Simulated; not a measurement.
Values are calculated unless marked as measured or tabulated.
All-electron atom: Po in [Xe] 4f14 5d9 6s2 6p4 7s1 (not the ground configuration).

Code: a radial shooting solver on a logarithmic mesh with Libxc functionals. Model: Dirac Kohn-Sham, PBE, spin-unpolarised, spherical densities, finite nucleus; open shells fill j = l - 1/2 first; Fermi nuclear charge, rms radius 5.5628 fm.

Energy parts (hartree):
part                       energy
total                 -22239.1841
kinetic                26095.7690
electron-nucleus      -56426.7323
Hartree                 8498.2816
exchange-correlation    -406.5024

Orbitals (lengths in bohr, moments of r in powers of bohr):
orbital,occ.,eigenvalue (hartree),<1/r>,small-component weight
1s1/2,2,-3419.323,105.1,1.03e-01
2s1/2,2,-616.9061,26.11,2.39e-02
2p1/2,2,-593.3083,26.08,2.40e-02
2p3/2,4,-503.0494,20.52,2.10e-02
3s1/2,2,-149.9742,9.569,8.09e-03
3p1/2,2,-139.2276,9.483,8.04e-03
3p3/2,4,-118.9487,8.026,7.15e-03
3d3/2,4,-101.2851,7.927,7.04e-03
3d5/2,6,-97.00219,7.608,6.80e-03
4s1/2,2,-35.14428,4.074,2.82e-03
4p1/2,2,-30.43600,3.965,2.72e-03
4p3/2,4,-25.40469,3.462,2.38e-03
4d3/2,4,-17.73254,3.269,2.17e-03
4d5/2,6,-16.79346,3.158,2.09e-03
4f5/2,6,-6.81548,2.837,1.73e-03
5s1/2,2,-6.62397,1.723,7.93e-04
4f7/2,8,-6.59564,2.795,1.70e-03
5p1/2,2,-4.95913,1.605,7.07e-04
5p3/2,4,-3.95169,1.423,5.98e-04
5d3/2,4,-1.58370,1.163,4.16e-04
5d5/2,5,-1.45207,1.122,3.92e-04
6s1/2,2,-0.80427,0.6583,1.48e-04
6p1/2,2,-0.42540,0.5486,1.03e-04
6p3/2,2,-0.31298,0.4774,7.91e-05
7s1/2,1,-0.07306,0.2049,1.43e-05
7p1/2,0,-0.02817,0.1478,7.09e-06
7p3/2,0,-0.02165,0.1334,6.02e-06
6d3/2,0,-0.01223,0.1758,8.94e-06

The highest occupied level is 7s1/2 at -1.988 eV. The density falls to 0.001 e/bohr^3 at r = 4.98 bohr.

Cost: the calculation behind this took 0.27 s (wall time) on one thread (processor not recorded).
